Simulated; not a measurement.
`[CH3][Al]([CH3])[Cl]` + `OBS` → `COBS` + `[CH3][AlH][Cl]`  (substitution at a C–Al bond)

Isolated molecules relaxed with PBE0-D4/def2-TZVP; ΔE leaves out vibrations. CCSD(T)/CBS adds triple-zeta CCSD(T) − MP2 to the extrapolated MP2 energy (def2 sets, frozen cores). Functionals use def2-TZVPP. B3LYP here is the variant with VWN-RPA as its local correlation; programs differ in this. HSE06 is defined as in plane-wave codes. Each species was taken in one conformer, which may not be the lowest.

| level | ΔE (kJ/mol) | difference from CCSD(T)/CBS |
| --- | --- | --- |
| LDA (SPW92) | 95.2 | -3.3 |
| PBE-D4 | 97.3 | -1.2 |
| revPBE-D4 | 95.0 | -3.5 |
| BLYP-D4 | 90.5 | -8.0 |
| r2SCAN-D4 | 100.4 | 1.9 |
| B97M-V | 89.1 | -9.4 |
| PBE0-D4 | 97.8 | -0.7 |
| B3LYP-D4 | 91.7 | -6.8 |
| r2SCAN0-D4 | 100.3 | 1.8 |
| HSE06-D4 | 98.0 | -0.5 |
| BHLYP-D4 | 90.6 | -7.9 |
| CAM-B3LYP-D4 | 90.0 | -8.5 |
| ωB97M-V | 97.3 | -1.2 |
| B2PLYP | 94.0 | -4.5 |
| PBE-QIDH | 99.0 | 0.5 |
| PBE | 96.6 | -1.9 |
| BLYP | 89.6 | -8.9 |
| r2SCAN | 100.3 | 1.8 |
| PBE0 | 97.2 | -1.3 |
| B3LYP | 90.6 | -7.9 |
| r2SCANh | 100.3 | 1.8 |
| r2SCAN0 | 100.1 | 1.6 |
| HSE06 | 97.3 | -1.2 |
| BHLYP | 88.9 | -9.6 |
| CAM-B3LYP | 89.2 | -9.3 |
| LC-ωPBE | 96.8 | -1.7 |
| RPA@PBE/def2-TZVPP | 85.3 | -13.2 |
| HF/def2-SVP | 74.1 | -24.4 |
| MP2/def2-SVP | 88.3 | -10.2 |
| CCSD/def2-SVP | 80.2 | -18.3 |
| CCSD(T)/def2-SVP | 79.7 | -18.8 |
| HF/def2-TZVPP | 79.9 | -18.6 |
| MP2/def2-TZVPP | 102.2 | 3.7 |
| SCS-MP2/def2-TZVPP | 93.4 | -5.1 |
| CCSD(T)/def2-TZVPP | 95.4 | -3.1 |
| HF/def2-QZVPP | 79.4 | -19.1 |
| MP2/def2-QZVPP | 103.8 | 5.3 |
| SCS-MP2/def2-QZVPP | 95.3 | -3.2 |
| MP2/CBS(def2) | 105.3 | 6.8 |
| CCSD/CBS(def2) | 97.2 | -1.3 |
| CCSD(T)/CBS | 98.5 | 0 |

Largest T1 diagnostic among the species: 0.013.

In def2-TZVPP, CCSD(T) changes the Hartree–Fock value by +15.5 kJ/mol (the triples alone add +1.3 kJ/mol) and MP2 changes it by +22.3 kJ/mol. At CCSD(T), def2-SVP lies −18.8 kJ/mol from the extrapolated value and def2-TZVPP −3.1 kJ/mol. Leaving LDA and LC-ωPBE aside and taking each functional with its dispersion term where it has one, the values, not all of them listed here, spread over 11.3 kJ/mol, from B97M-V to r2SCANh-D4.

CCSD(T)/CBS has its own doubt, a few kJ/mol and more with outer-core shells, so smaller differences from it don't rank the levels.

Wall times of runs on species here (6 to 10 atoms): CCSD(T)/def2-SVP single point (4 runs), 0.5 to 3.7 s each; PBE-D4/def2-TZVPP single point (4 runs), 0.85 to 3.8 s each; B3LYP-D4/def2-TZVPP single point (4 runs), 1.1 to 8 s each; r2SCAN0-D4/def2-TZVPP single point (4 runs), 1.4 to 8 s each; PBE0-D4/def2-TZVP relaxation (4 runs), 6 to 31 s each; PBE0-D4/def2-TZVP vibrational analysis (4 runs), 20 s to 3.2 min each. They ran on 2 threads (processor not recorded). The program was a development build.
